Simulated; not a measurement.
PBE-D3(BJ) against PBE0-D3(BJ) for C4H3Cl2 (charge +1), multiplicity 1. Each level is taken at its own relaxed geometries (where no basis is named, def2-TZVP; DFT functionals carry a dispersion term only where D3 is named).

The structure compared is the lowest at PBE0-D3(BJ) among those that both levels reach and that pass the checks made (modes over 15 cm⁻¹, clear bonding, no singlet with degenerate open orbitals and, where defined, T1 under 0.022 for singlets or 0.03 for open shells and <S²> within 0.1 of the pure value). Its geometry at PBE0-D3(BJ):

```xyz
9

C      1.8476    -0.0254    -0.1507
C     -1.6166    -0.5534     0.0524
Cl    -1.2766     2.1272    -0.0707
C     -0.7482     0.5045    -0.0338
C      0.5807     0.2057    -0.0905
Cl     2.8063    -0.1182     1.2394
H      2.3270    -0.1741    -1.1203
H     -1.2286    -1.5666     0.0785
H     -2.6918    -0.3998     0.0957
```
Charge +1, spin multiplicity 1.

| quantity | PBE-D3(BJ) | PBE0-D3(BJ) | PBE-D3(BJ) − PBE0-D3(BJ) |
|---|---|---|---|
| mean Cl–C bond (Å) | 1.708 | 1.699 | +0.009 |
| shortest C–C bond (Å) | 1.302 | 1.289 | +0.013 |
| longest C–C bond (Å) | 1.385 | 1.371 | +0.013 |
| mean C–H bond (Å) | 1.096 | 1.088 | +0.008 |
| highest mode (cm⁻¹) | 3181 | 3269 | -88 |
| harmonic zero-point energy (kcal/mol) | 32.70 | 34.03 | -1.32 |

The ab initio and DFT runs are restricted. Only some starts were tried; other isomers or loose complexes may lie lower. Modes are matched by rank, not by symmetry. 

PBE0-D3(BJ) is itself an approximate functional, so these are differences between two approximations. Differences are taken before rounding.
The multiplicity was held at 1; other spin states were not compared, and one may lie lower.
Bonds are judged by distance (1.2 times the sum of covalent radii, 1.32 for bridging hydrogen, 1.5 where pieces are held stiffly; atoms across a flat four-ring of two O, N, S or halogen bridges, and doubly bridged s-block atoms, are not joined).
